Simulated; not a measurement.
Program: an electronic-structure code.

input.yaml

```yaml
crystal:
  periodic: [false, false, false]
  atoms:
    - { symbol: Zr, position_ang: [0.015195, -0.024455, 0.011722] }
    - { symbol: F, position_ang: [-0.041132, -0.047026, 1.920398] }
    - { symbol: Cl, position_ang: [2.222457, -0.027296, -0.76729] }
    - { symbol: Cl, position_ang: [-1.088631, 1.915327, -0.895986] }
    - { symbol: "N", position_ang: [-0.945459, -1.660946, -0.592181] }
    - { symbol: H, position_ang: [-1.535402, -2.26395, -0.033247] }
    - { symbol: H, position_ang: [-0.925749, -1.9733, -1.564174] }
basis:
  gaussian: { orbitals: def2-SVP }
hamiltonian:
  xc: b3lyp
md:
  timestep: 1.0
  n_steps: 25
  ensemble: nvt_langevin
  temperature: 100000.0
  initial_velocities: maxwell_boltzmann
  seed: 606445
  friction: 0.02
```

Command:

```bash
$ dft run input.yaml --threads 2 --pin off --max-ram 3072MiB --backend cpu --events-out ev --progress --plain --runs-dir out
```

Q: What happens when this is run, and what is wrong with the input?

A: The starting temperature is far beyond what bonds survive. The program accepted the input, but its numbers aren't properties of this system. The calculation hadn't finished when its time ran out.

```
md step     0: t =     0.00 fs  T = 85714.3 K  F+E_penalty+E_count = -30563.25411393 eV  E_kin = 77.555999 eV  (28 SCF iters)
md step     1: t =     1.00 fs  T = 93204.7 K  F+E_penalty+E_count = -30558.46239281 eV  E_kin = 84.333515 eV  (38 SCF iters)
md step     2: t =     2.00 fs  T = 90802.5 K  F+E_penalty+E_count = -30558.32768876 eV  E_kin = 82.159894 eV  (40 SCF iters)
md step     3: t =     3.00 fs  T = 64955.9 K  F+E_penalty+E_count = -30554.56056676 eV  E_kin = 58.773400 eV  (46 SCF iters)
md step     4: t =     4.00 fs  T = 57704.4 K  F+E_penalty+E_count = -30551.97886141 eV  E_kin = 52.212054 eV  (50 SCF iters)
md step     5: t =     5.00 fs  T = 55639.0 K  F+E_penalty+E_count = -30549.88702271 eV  E_kin = 50.343248 eV  (53 SCF iters)
md step     6: t =     6.00 fs  T = 56703.1 K  F+E_penalty+E_count = -30548.07488491 eV  E_kin = 51.306132 eV  (61 SCF iters)
md step     7: t =     7.00 fs  T = 57144.8 K  F+E_penalty+E_count = -30546.56613174 eV  E_kin = 51.705716 eV  (87 SCF iters)
md step     8: t =     8.00 fs  T = 53580.7 K  F+E_penalty+E_count = -30545.43834645 eV  E_kin = 48.480864 eV  (104 SCF iters)
md step     9: t =     9.00 fs  T = 63876.8 K  F+E_penalty+E_count = -30544.57253117 eV  E_kin = 57.797003 eV  (371 SCF iters)
md step    10: t =    10.00 fs  T = 68397.9 K  F+E_penalty+E_count = -30543.76483641 eV  E_kin = 61.887762 eV  (160 SCF iters)
md step    11: t =    11.00 fs  T = 77079.3 K  F+E_penalty+E_count = -30542.95628501 eV  E_kin = 69.742898 eV  (167 SCF iters)
md step    12: t =    12.00 fs  T = 64924.8 K  F+E_penalty+E_count = -30542.24044049 eV  E_kin = 58.745214 eV  (167 SCF iters)
Error: SIGTERM received: run cancelled behind 263 evaluations of the mean field
```

Run time: the B3LYP/def2-SVP dynamics run behind this (7 atoms in its input) was stopped at its time limit after 90 s of wall time on 2 threads of Intel Xeon Platinum 8259CL (Skylake/Cascade Lake), with a peak memory of 0.26 GiB. The host was shared, so the time is rough. The program was a development build.
